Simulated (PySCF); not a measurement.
Run record for `C#CCC(=O)O[SiH2]C=C`: PBE0/pcSseg-0, energy threshold 1e-08 Eh, full TDDFT, 25 singlets.

Method: TDDFT PBE0/pcSseg-0, vertical, gas phase, core orbitals frozen in the response (PySCF 2.14.0, density-fitted response routines). Geometry: GFN2-xTB. A driver script takes a list of jobs; this job's settings line and coordinates (Å) are shown.

Command:
```bash
OMP_NUM_THREADS=1 python probes_run.py task.json out
```

Input:
```
{"job": {"kind": "uv", "xc": "PBE0", "basis": "pcSseg-0", "nstates": 25, "ntriplets": 0, "tda": false, "scf": {"conv": 1e-08}}, "charge": 0, "multiplicity": 1}
C      3.967779     1.212175    -0.552989
C      3.178964     0.313100    -0.579787
C      2.199647    -0.755548    -0.585957
C      0.980056    -0.276541     0.184727
O      0.755987    -0.556606     1.330795
O      0.197190     0.501149    -0.538930
Si    -1.181380     1.245013     0.044022
C     -2.462888    -0.062463     0.478288
C     -3.767691     0.154829     0.554444
H      4.675029     1.986374    -0.543527
H      2.613545    -1.639522    -0.096328
H      1.914581    -0.985220    -1.614927
H     -1.494161     2.011243    -1.156542
H     -0.824332     2.068601     1.195771
H     -2.097567    -1.059711     0.700399
H     -4.191581     1.124867     0.350546
H     -4.470177    -0.620249     0.820087
```

What does the run print?

```
final grid: 144568 points
cycle   1  E = -671.3733017947  dE =  1.385e+00  |g| = 9.226e-01  |ddm| = 4.488e+00
cycle   2  E = -671.0367493255  dE =  3.366e-01  |g| = 1.636e+00  |ddm| = 2.868e+00
cycle   3  E = -671.5298424124  dE = -4.931e-01  |g| = 3.112e-01  |ddm| = 2.033e+00
cycle   4  E = -671.5480228554  dE = -1.818e-02  |g| = 7.613e-02  |ddm| = 3.783e-01
cycle   5  E = -671.5489931450  dE = -9.703e-04  |g| = 2.215e-02  |ddm| = 7.994e-02
cycle   6  E = -671.5490970778  dE = -1.039e-04  |g| = 8.424e-03  |ddm| = 2.574e-02
cycle   7  E = -671.5491132617  dE = -1.618e-05  |g| = 2.807e-03  |ddm| = 9.148e-03
cycle   8  E = -671.5491149693  dE = -1.708e-06  |g| = 5.714e-04  |ddm| = 3.493e-03
cycle   9  E = -671.5491150492  dE = -7.992e-08  |g| = 1.208e-04  |ddm| = 8.314e-04
cycle  10  E = -671.5491150513  dE = -2.095e-09  |g| = 8.526e-05  |ddm| = 2.110e-04
converged SCF energy = -671.5491150513

Static polarisability (au): isotropic 78.233, principal 55.614 71.228 107.856

Singlet excitations
state   eV       nm        f      main configurations
  1   5.6902    217.9   0.01181   H->L+1 0.63, H-3->L+1 0.17, H->L 0.10
  2   6.5217    190.1   0.00239   H-1->L+1 0.75, H-1->L 0.12, H-1->L+4 0.08
  3   6.6766    185.7   0.00061   H->L 0.83, H->L+1 0.11
  4   6.8931    179.9   0.01765   H-3->L+1 0.30, H-2->L+1 0.17, H-3->L 0.14
  5   6.9670    178.0   0.00708   H-4->L 0.57, H-3->L+1 0.13
  6   7.1431    173.6   0.00443   H-2->L+1 0.62, H-1->L 0.09
  7   7.1767    172.8   0.00081   H-1->L 0.70, H-1->L+1 0.08
  8   7.3329    169.1   0.00078   H->L+3 0.68, H-3->L+3 0.12
  9   7.4148    167.2   0.14502   H-2->L+2 0.48, H-2->L 0.41
 10   7.5188    164.9   0.03387   H->L+2 0.68, H-4->L+1 0.09
 11   7.6002    163.1   0.00277   H-3->L 0.42, H-2->L+2 0.20, H-4->L 0.11
 12   7.7142    160.7   0.02287   H->L+4 0.32, H-1->L+3 0.24, H-3->L+1 0.14
 13   7.7620    159.7   0.31209   H-2->L 0.24, H-2->L+2 0.19, H-4->L+1 0.11
 14   7.8394    158.2   0.00188   H-1->L+4 0.75
 15   7.9034    156.9   0.01401   H-4->L+1 0.43, H-2->L 0.08
 16   8.0256    154.5   0.00242   H-1->L+2 0.79, H-4->L+2 0.08
 17   8.1107    152.9   0.04192   H-5->L 0.40, H-5->L+1 0.19, H-6->L+1 0.13
 18   8.1933    151.3   0.02877   H-5->L 0.34, H-5->L+1 0.28, H-6->L 0.12
 19   8.2181    150.9   0.03315   H-4->L+2 0.39, H-3->L+2 0.35, H-1->L+2 0.09
 20   8.4709    146.4   0.01333   H-3->L+2 0.43, H-4->L+2 0.34
 21   8.7219    142.2   0.00824   H-6->L 0.61
 22   8.8878    139.5   0.01490   H-3->L+3 0.36, H-3->L+4 0.16, H-6->L+1 0.14
 23   8.9149    139.1   0.03474   H-3->L+3 0.31, H-3->L+4 0.17, H->L+4 0.11
 24   9.0370    137.2   0.03716   H-5->L+2 0.45, H-6->L+1 0.12, H-5->L+1 0.09
 25   9.0772    136.6   0.07102   H-5->L+2 0.31, H-7->L+1 0.17, H-6->L+1 0.10
```

H and L stand for HOMO and LUMO; the number after each pair is its weight.

Which computed singlet has the largest oscillator strength, and what do all of them sum to?

State 13 at 7.76 eV (160 nm), f = 0.312; the 25 states sum to 0.864.

How does the lowest singlet excitation compare with the HOMO–LUMO gap?

HOMO -7.89 eV and LUMO -0.46 eV give a gap of 7.43 eV; S1 at 5.69 eV lies 1.74 eV below it.

In short: SCF converged in 10 cycles with 101 basis and 941 fitting functions; HOMO -7.89 eV, LUMO -0.46 eV; lowest singlet 5.69 eV; mean polarisability 78.2 au.

Time: 20 s. Hardware: an x86-64 server with one thread, no GPU, on a shared host.

Shape of the structure used: `[CH:1]#[C:2][CH2:3][C:4](=[O:5])[O:6][SiH2:7][CH:8]=[CH2:9]`: C2–C3–C4–O5 -99°, C3–C4–O6–Si7 -177°, C4–O6–Si7–C8 -66°, O6–Si7–C8–C9 -157°.

One conformer stands for the species.
